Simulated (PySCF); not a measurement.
Species: Au(NCMe)Br, C₂H₃AuBrN (singlet state).
Geometry (PBE0-D3(BJ)/def2-SVP, Å), atoms numbered from 1 in this order:
```xyz
8
C2H3AuBrN angstrom
Au    -0.0094    0.0161   -2.7885
N     -0.0039    0.0099   -0.7882
C      0.0006    0.0006    0.3651
C      0.0059   -0.0098    1.8117
H      0.2690    0.9879    2.1921
H      0.7427   -0.7392    2.1782
H     -0.9899   -0.2860    2.1877
Br    -0.0149    0.0204   -5.1581
```

Jobs on this species (8 atoms, 136 electrons) with PySCF (density fitting). Hardware of each: an Arm Neoverse V2 with one thread, on a shared host. Other jobs ran on the host; a repeat could differ by tens of per cent or more.

Problem. Rank these jobs by wall time, shortest first.
A. PBE0/pcSseg-1 (def2-TZVP on Au); shieldings, charges and field gradients; 147 basis functions
B. CAM-B3LYP/def2-SVPD; 10 singlets by full TDDFT, 4 Tamm–Dancoff triplets, polarisability, ΔSCF ions; 160 basis functions
C. PBE0-D3(BJ)/def2-SVP, grid level 1; geometry optimisation from a GFN2-xTB start; 121 basis functions

Solution. A (13 s), C (28 s), B (66 s).

All jobs:

```tsv
level and settings	work	basis functions	SCF cycles	wall time
PBE0/pcSseg-1 (def2-TZVP on Au)	shieldings, charges and field gradients	147	15	13 s
KT2/pcSseg-1 (def2-TZVP on Au)	shieldings	147	18	18 s
PBE0-D3(BJ)/def2-SVP, grid level 1	geometry optimisation from a GFN2-xTB start	121	31	28 s
CAM-B3LYP/def2-SVPD	10 singlets by full TDDFT, 4 Tamm–Dancoff triplets, polarisability, ΔSCF ions	160	14	66 s
```

Problem. What do all jobs in the table cost together?

Solution. About 2.1 min; the longest takes about 53 % of that, and about 5.1 times as long as the shortest.
